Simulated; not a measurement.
Bh VI, configuration [Rn] 5f14 6d1.5 6f0.5 (fractional occupations, a model configuration). Calculated with a radial shooting solver on a logarithmic mesh with Libxc functionals: Dirac Kohn-Sham, PW91, spin-unpolarised, spherical densities, finite nucleus; open shells are shared between the two j in proportion to 2j + 1; Fermi nuclear charge, rms radius 5.97 fm (estimated from 0.836 A^(1/3) + 0.57 fm).

Normalised radial functions P(r) = r R(r) (large component), r in bohr:

```
   r/bohr * 5f5/2, o 5f7/2, + 6d5/2 (the largest magnitude, 1.22, reaches the edge; | marks zero, & curves that meet)
 0.002672                             &
  0.00311                             &
  0.00365                             &
 0.004283                             &
 0.004986                             &
 0.005852                             &
 0.006867                             &
 0.007994                             &
 0.009381                             &
  0.01101                             &
  0.01282                             &
  0.01504                             &
  0.01765                             &+
  0.02055                             &+
  0.02411                             &+
   0.0283                             & +
  0.03294                             o*+
  0.03866                             |& +
  0.04536                             |& +
  0.05281                             | & +
  0.06197                             |  & +
  0.07273                             |   o&
  0.08535                             |   + &
  0.09936                             |  +    o*
   0.1166                             |+        o*
   0.1368                            +|            &
   0.1593                          +  |             o*
   0.1869                       +     |              &
   0.2194                       +     |            &
   0.2554                        +    |         &
   0.2997                           + |   &
   0.3517                         *o  | +
   0.4094                 *o          |     +
   0.4804         *o                  |        +
   0.5638    *o                       |        +
   0.6564  &                          |      +
   0.7703   &                         |+
   0.9039      &                 +    |
    1.052          &      +           |
    1.235            +  &             |
    1.449          +        o*        |
    1.687          +            &     |
     1.98            +            o*  |
    2.323                +          & |
    2.726                    +       &|
    3.174                        +    &
    3.725                          +  &
    4.371                            +&
    5.088                             &
    5.971                             &
    7.007                             &
    8.158                             &
    9.573                             &
```

5f5/2: eigenvalue -96.229 eV, 1 radial node at r = 0.324 bohr, <r> = 0.814 bohr, 90 % of the charge inside 1.25 bohr. 5f7/2: eigenvalue -92.097 eV, 1 radial node at r = 0.330 bohr, <r> = 0.835 bohr, 90 % of the charge inside 1.28 bohr. 6d5/2: eigenvalue -54.917 eV, 3 radial nodes at r = 0.129, 0.330, 0.795 bohr, <r> = 1.77 bohr, 90 % of the charge inside 2.56 bohr.

The calculation behind this took 0.26 s of wall time on one thread (processor not recorded).
